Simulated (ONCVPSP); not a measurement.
**Pseudopotentials across the periodic table**

Generated with ld1.x 7.5 (TM, RRKJ, ultrasoft, PAW), atompaw 4.2 or ONCVPSP 4.0.1. The cutoff is in Ry: for ld1.x and atompaw files where the sum of valence levels is converged to 10 mRy in a Bessel basis, for ONCV files where the hardest occupied wave has 1 mHa per electron of residual kinetic energy. The error is the largest all-electron minus pseudo excitation energy over each file’s own four to seven test configurations (ionisations up to +4, promotions, holes and added fractions of an electron), all of which were solved. The labels leave out finer settings (local radius, basis sizes, second energies), which also bear on the numbers. Spin-polarised tests are not counted. The rows are a selection from randomly drawn settings: files with unsolved tests, undetermined cutoffs or missed reference levels are left out.

A true bound ghost makes a file unfit for plane-wave use even where its test errors are small: the radial tests pick states by their node count and pass the ghost by.

| element | potential | cutoff (Ry) | largest error (meV) | bound ghosts |
| --- | --- | --- | --- | --- |
| S | ONCV, LDA (Perdew-Wang 92), scalar-relativistic, rc 1.35/1.80/1.35 (spd), local d, core correction yes, reference 3s2 3p4, qcut 5.8/3.8/7.9, projectors 1/1/0 | 27 | +120 | none |
| Cs | ONCV, PBE, fully relativistic, rc 2.75/1.90/2.60 (spd), local smoothed, core correction yes, reference 5s2 5p6, qcut 3.9/3.7/3.4, projectors 2/1/2 | 58 | +14 | none |
| Hf | ONCV, PBEsol, fully relativistic, rc 2.92/2.45/3.20/1.15 (spdf), local smoothed, core correction yes, reference 4f14 5s2 5p6 5d2 6s1 6p1, qcut 5.5/5.4/4.7/12.8, projectors 3/3/2/2 | 161 | +7.3 | none |
| Bi | ONCV, LDA (Perdew-Wang 92), scalar-relativistic, rc 1.65/2.50 (sp), local smoothed, core correction yes, reference 6s2 6p2, qcut 3.8/2.8, projectors 2/2 | 73 | -192 | s |
| Th | ONCV, PBE, scalar-relativistic, rc 1.70/2.00/3.60/3.60 (spdf), local smoothed, core correction yes, reference 6s2 6p6 6d2, qcut 3/3.5/4.4/3.1, projectors 2/2/3/2 | 82 | -17 | f |
| Th | ONCV, PBE, scalar-relativistic, rc 2.55/1.90/3.15/3.15 (spdf), local smoothed, core correction yes, reference 6s2 6p6 6d2 7s2, qcut 4.7/4.1/2.7/3.4, projectors 2/1/2/3 | 45 | +82 | none |

(1) Fill in the row for Pm: ONCV, LDA (Perdew-Wang 92), scalar-relativistic, rc 2.70/1.75/2.75/2.70 (spdf), local smoothed, core correction yes, reference 5s2 5p6 5d1 6s1.75, qcut 5/4.6/5.2/4.4, projectors 2/2/2/2.

(2) Fill in the row for Rn: ONCV, PBE, scalar-relativistic, rc 1.05/1.10/1.15 (spd), local smoothed, core correction yes, reference 5s2 5p6 5d10 6s2 6p6, qcut 9.2/10.3/8.4, projectors 2/2/2.

(3) Fill in the row for V: ONCV, Wu-Cohen, scalar-relativistic, rc 1.80/1.90/1.80 (spd), local smoothed, core correction no, reference 3s2 3p6 3d3 4s1 4p1, qcut 8.6/9/8.2, projectors 2/2/2.

Answers

(1) cutoff 65 Ry, largest error -590 meV, bound ghosts: s, f.

(2) cutoff 91 Ry, largest error -47 meV, bound ghosts: none.

(3) cutoff 54 Ry, largest error +84 meV, bound ghosts: none.

Cost: 9 timed runs behind this took 2.2 to 17 s of wall time each (median 6.9 s), on one thread (processor not recorded).
